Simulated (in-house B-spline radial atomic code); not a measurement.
A calculation on Mg: its settings, and results tabulated from the run. Level of theory: non-relativistic Hartree-Fock, spin-polarised, averaged over the determinants with the given up and down occupations, point nucleus; calculated with a radial B-spline atomic code at the basis-set limit.

Command:
```bash
python run_scf.py task.json out
```
Settings:
```
Z                12
configuration    [Ne] 3s2
hamiltonian      nr
method           hf
spin_polarised   True
```

Output (hartree, bohr):
```
 radial grid: 53 intervals, B-splines of order 8, outer radius 50 bohr

 iter        energy (Eh)    residual
    1       -199.3241204    2.10e-01
    2       -199.5904470    3.43e-02
    3       -199.6112895    1.17e-02
    4       -199.6140230    4.01e-03
    5       -199.6145711    1.50e-03
    6       -199.6146279    2.94e-04
    7       -199.6146362    4.64e-05
    8       -199.6146364    3.79e-06
    9       -199.6146364    2.96e-07
   10       -199.6146364    1.21e-08

 total energy                     -199.614636
 kinetic                            199.61464
 electron-nucleus                  -479.04553
 electron-electron                   79.81626

 orbital      occ     eigenvalue          <r>       <r^2>       <1/r>       <r^4>       r_max
 1s up      1.000      -49.03174     0.130594    0.022956      11.598  0.00137119     0.08545
 1s down    1.000      -49.03174     0.130594    0.022956      11.598  0.00137119     0.08545
 2s up      1.000       -3.76772     0.690335    0.571084     2.10782    0.611188      0.5464
 2s down    1.000       -3.76772     0.690335    0.571084     2.10782    0.611188      0.5464
 2p up      3.000       -2.28223     0.684998    0.597696     1.95169    0.822926      0.4839
 2p down    3.000       -2.28223     0.684998    0.597696     1.95169    0.822926      0.4839
 3s up      1.000       -0.25305      3.25295     12.4187    0.399387     274.537       2.586
 3s down    1.000       -0.25305      3.25295     12.4187    0.399387     274.537       2.586
```

Cost: a run of the calculation behind this took 0.09 s of wall time on one thread (processor not recorded).
